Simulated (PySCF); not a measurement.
## Two-component Hartree-Fock for Fr⁷⁸⁺ (francium, charge +78)

Start: [He] 2s2 2p5; 2p1/2 filled at m_j = -1/2, +1/2; 2p3/2 filled at m_j = -1/2, +1/2, +3/2. Calculated with PySCF 2.14 in an even-tempered Gaussian basis (16 s from 71 bohr⁻², ratio 2.4; 13 p from 92 bohr⁻², ratio 2.4; 5 d from 310 bohr⁻², ratio 2.6; 4 f from 470 bohr⁻², ratio 2.6): generalised Hartree-Fock with the X2C-1e Hamiltonian and a Gaussian nucleus; one run each with spin-orbit coupling (SO) switched off, then screened by Boettger's factors.

| spinor shell | electrons | ε, spin-free (eV) | ε, screened SO (eV) | weight of nominal j (screened SO) | rms radius, screened SO (bohr) |
| --- | --- | --- | --- | --- | --- |
| 1s1/2 | 2 | -110033.9 | -109968.0 | 1.000 | 0.0166 |
| 2s1/2 | 2 | -26377.7 | -26359.1 | 1.000 | 0.0659 |
| 2p1/2 | 2 | -23594.2 | -25801.3 | 1.000 | 0.0552 |
| 2p3/2 | 3 | -23594.2 | -22771.8 | 1.000 | 0.0636 |

| quantity | spin-free | screened SO |
| --- | --- | --- |
| E (hartree) | -15050.61663 | -15124.82283 |
| M_J | 3/2 | 3/2 |
| ⟨J²⟩ | 3.750 | 3.750 |
| ⟨L²⟩ | 2.000 | 2.054 |
| ⟨S²⟩ | 0.750 | 0.804 |

Each row is a mean over spinors that exchange with the open shell spreads, by up to 79.970 eV (2s1/2).

Breit and QED terms are absent; they matter most for the inner s and p1/2 levels.

Densities and radii are taken from the X2C orbitals without a picture-change correction, which distorts them close to the nucleus.

Without spin-orbit coupling the j labels of p, d and f shells carry no meaning; the spin-free column gives the mean over the occupied spinors of each nl shell.

Run times: two timed runs behind this took 4.1 s of wall time each, on one thread of Arm Neoverse N1. The hosts were shared with other jobs. Work shared with other runs, such as the integrals, isn't counted.
